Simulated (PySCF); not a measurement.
Bonds: Ga1-N2, Ga1-C12, Ga1-C19, Ga1-C26, N2-C3, N2-C4, C12-C13, C19-C20, C26-C27. N2 carries H5; C3 carries H6, H7, H8; C4 carries H9, H10, H11; C12 carries H14, H15; C13 carries H16, H17, H18; C19 carries H21, H22; C20 carries H23, H24, H25; C26 carries H28, H29; C27 carries H30, H31, H32.

Geometry: PBE0-D3(BJ)/def2-SVP; GIAO shifts from PySCF, gas phase, non-relativistic, averaged over equivalent atoms.

At PBE/pcSseg-1 (pcSseg-2 on Ga) (326 basis functions):
| atoms | δ (ppm) |
| --- | --- |
| Ga1 | 464.6 |
| N2 | 50.6 |
| C3/C4 | 38.1 |
| C13/C20/C27 | 13.0 |
| C12/C19/C26 | 3.0 |
| H6/H7/H8/H9/H10/H11 | 2.30 |
| H5 | 1.32 |
| H16/H17/H18/H23/H24/H25/H30/H31/H32 | 1.12 |
| H14/H15/H21/H22/H28/H29 | 0.28 |

Shifts are taken against calculated references (same method and geometry level): ⁷¹Ga (1747.17 ppm) vs [Ga(H2O)6]3+; ¹⁵N (265.06 ppm) against NH3; TMS for ¹³C (180.03 ppm), ¹H (31.20 ppm).

Q: Predict the values at PBE0/pcSseg-1 (pcSseg-2 on Ga) on the same geometry.

A: 
| atoms | δ at PBE0/pcSseg-1 (pcSseg-2 on Ga) | change |
| --- | --- | --- |
| Ga1 | 460.8 | -3.8 |
| N2 | 40.8 | -9.8 |
| C3/C4 | 37.1 | -1.0 |
| C13/C20/C27 | 12.4 | -0.6 |
| C12/C19/C26 | 0.6 | -2.4 |
| H6/H7/H8/H9/H10/H11 | 2.27 | -0.03 |
| H5 | 1.14 | -0.18 |
| H16/H17/H18/H23/H24/H25/H30/H31/H32 | 1.07 | -0.05 |
| H14/H15/H21/H22/H28/H29 | 0.11 | -0.17 |

Shifts are taken against calculated references (same method and geometry level): ⁷¹Ga (σ = 1817.03 ppm) against [Ga(H2O)6]3+; NH3 for ¹⁵N (σ = 265.67 ppm); ¹³C (σ = 184.41 ppm) and ¹H (σ = 31.27 ppm) vs TMS.

The largest change is at N2 (nitrogen bonded to 2 C, Ga, H). Cost: 326 basis functions. The order of the carbon signals is the same at both levels.

Relativistic effects, spin–orbit coupling among them, are left out; they matter for Ga and for the light atoms bonded to it. Experimental scales use liquid or dissolved standards, which lie at an offset from isolated NH3 (liquid NH3: subtract about 20 ppm).

Wall-clock times with 32 atoms in the input: PBE/pcSseg-1 Ga:pcSseg-2 NMR shielding, 50 s; PBE0/pcSseg-1 Ga:pcSseg-2 NMR shielding, 53 s. They ran on 2 threads of AMD EPYC 9R45. The times give a sense of scale, and aren't a controlled comparison. The hosts were shared with other jobs, which can slow a run.
